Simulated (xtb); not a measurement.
Intended: C$_{4}$H$_{11}$O$_{2}$ (SMILES COCC[OH+]C), charge +1, singlet, geometry from GFN2-xTB, GFN2-xTB with ALPB(water) in xtb 6.7.1.

xtb was given this input:
```
$ xtb mol.xyz --gfn 2 --alpb water --json

# file mol.xyz
17

C     -2.15155968    -1.05435310    -0.18700047
O     -1.03706568    -0.60282853     0.56491278
C     -0.74096859     0.75977972     0.44396047
C      0.32326333     1.03534935    -0.63017207
O      1.64623900     0.69231972    -0.08650531
C      1.87356508    -0.73366169     0.08883428
H     -3.06051875    -0.52494889     0.10758144
H     -2.25908821    -2.11062448     0.04540578
H     -1.99283928    -0.93152040    -1.26253072
H     -0.35610810     1.09864137     1.41167953
H     -1.63596451     1.34445172     0.20391310
H      0.35300515     2.09951916    -0.86576621
H      0.13060297     0.44812033    -1.53217384
H      2.34477065     1.05032971    -0.67154185
H      2.80548219    -0.85117473     0.63889335
H      1.04210989    -1.13125798     0.67311258
H      1.92936068    -1.25015116    -0.86956641

# file .CHRG
2
```

The log (banner, timings and long lists left out):

```
   ID    Z sym.   atoms
    1    6 C      1, 3, 4, 6
    2    8 O      2, 5
    3    1 H      7-17

           -------------------------------------------------
          |                Calculation Setup                |
           -------------------------------------------------

           -------------------------------------------------
          |                 G F N 2 - x T B                 |
           -------------------------------------------------

      * Solvation model:               ALPB
        Solvent                        water
        Parameter file                 internal GFN2-xTB/ALPB
        Dielectric constant                8.0200E+01
        Reference state                gsolv [1 M gas/solution]
        Free energy shift                  1.0808E-03 Eh       6.7819E-01 kcal/mol
        Temperature                        2.9815E+02 K
        Density                            1.0000E+00 kg/L
        Solvent mass                       1.8000E+01 g/mol
        Interaction kernel             P16
        Born radius scaling (c1)           1.4744E+00
        Born radii integrator          GBOBC
        Born offset                        0.0000E+00 a0       0.0000E+00 AA
        H-bond correction              true
        Ion screening                  false
        Surface tension                    1.0000E-05 Eh       1.5569E+01 dyn/cm
        Grid points                               230 per atom

          ...................................................
          :                      SETUP                      :
          :.................................................:
          :  # basis functions                  35          :
          :  # atomic orbitals                  35          :
          :  # shells                           23          :
          :  # electrons                        37          :
          :  max. iterations                   250          :
          :  Hamiltonian                  GFN2-xTB          :
          :  restarted?                      false          :
          :  GBSA solvation                   true          :
          :  PC potential                    false          :
          :  electronic temp.          300.0000000     K    :
          :  accuracy                    1.0000000          :
          :  -> integral cutoff          0.2500000E+02      :
          :  -> integral neglect         0.1000000E-07      :
[...]
         :: total energy             -21.481177015040 Eh    ::
[...]
 Mol. α(0) /au        :         55.382914

Wiberg/Mayer (AO) data.
largest (>0.10) Wiberg bond orders for each atom

 ---------------------------------------------------------------------------
     #   Z sym  total        # sym  WBO       # sym  WBO       # sym  WBO
 ---------------------------------------------------------------------------
     1   6 C    3.866 --     2 O    1.120     8 H    0.957     7 H    0.842
                             9 H    0.823
     2   8 O    2.424 --     1 C    1.120     3 C    1.054
     3   6 C    3.893 --     2 O    1.054    11 H    0.933     4 C    0.930
                            10 H    0.880
     4   6 C    3.842 --    12 H    0.942     3 C    0.930    13 H    0.926
                             5 O    0.904
     5   8 O    2.631 --     6 C    0.904     4 C    0.904    14 H    0.757
     6   6 C    3.822 --    15 H    0.961    17 H    0.951    16 H    0.911
                             5 O    0.904
     7   1 H    0.945 --     1 C    0.842
     8   1 H    0.974 --     1 C    0.957
     9   1 H    0.937 --     1 C    0.823
    10   1 H    0.959 --     3 C    0.880
    11   1 H    0.976 --     3 C    0.933
    12   1 H    0.968 --     4 C    0.942
    13   1 H    0.969 --     4 C    0.926
    14   1 H    0.782 --     5 O    0.757
    15   1 H    0.978 --     6 C    0.961
    16   1 H    0.967 --     6 C    0.911
    17   1 H    0.978 --     6 C    0.951
 ---------------------------------------------------------------------------

Topologies differ in total number of bonds
Writing topology from bond orders to xtbtopo.mol

molecular dipole:
                 x           y           z       tot (Debye)
 q only:        0.281       0.600      -1.203
   full:        0.330       0.701      -1.337       3.928
molecular quadrupole (traceless):
                xx          xy          yy          xz          yz          zz
 q only:       19.142       7.069      -5.540      -1.655      -1.116     -13.602
  q+dip:       20.083       7.388      -7.604      -3.440      -0.689     -12.479
   full:       20.312       7.481      -7.136      -3.302      -0.911     -13.176

           -------------------------------------------------
          | TOTAL ENERGY              -21.481177015040 Eh   |
          | GRADIENT NORM               0.060060210159 Eh/α |
          | HOMO-LUMO GAP               8.994573141740 eV   |
           -------------------------------------------------

normal termination of xtb
```

**Question.** Diagnose this run.

**Answer.** A .CHRG file left from another job sets the charge, as no --chrg was typed. The run ends without an error, but with the wrong result: -21.48118 Eh against -21.92010 Eh for the correct input (275.4 kcal/mol). Signs: gap 8.99 eV in place of 8.24 eV; gradient norm 0.060 Eh/bohr in place of 0.020 Eh/bohr. Mend: delete the file or type --chrg.
```diff
-$ xtb mol.xyz --gfn 2 --alpb water --json
+$ xtb mol.xyz --gfn 2 --chrg 1 --uhf 0 --alpb water --json
-# file .CHRG
-2
-
```
